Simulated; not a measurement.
FGa, triplet, geometry from GFN2-xTB (such geometries of metal compounds can be far from the true shape) (the spin is typed, not shown lowest).

Input for the program:
Input:
```yaml
crystal:
  periodic: [false, false, false]
  atoms:
    - {symbol: Ga, position_ang: [-0.00000000, -0.00000000, -0.43599882]}
    - {symbol: F, position_ang: [0.00000000, 0.00000000, 1.50177370]}
basis:
  gaussian:
    orbitals: def2-SVP
hamiltonian:
  xc: r2scan
magnetization: {spin_polarized: true, initial_magnetization: 2}
```

What <S^2> does R2SCAN/def2-SVP run with an electronic-structure code give?

2.005

Estimate the total energy that R2SCAN/def2-SVP returns for this input.

-2024.2217 Eh

Estimate the number of basis functions that R2SCAN/def2-SVP returns for this input.

46
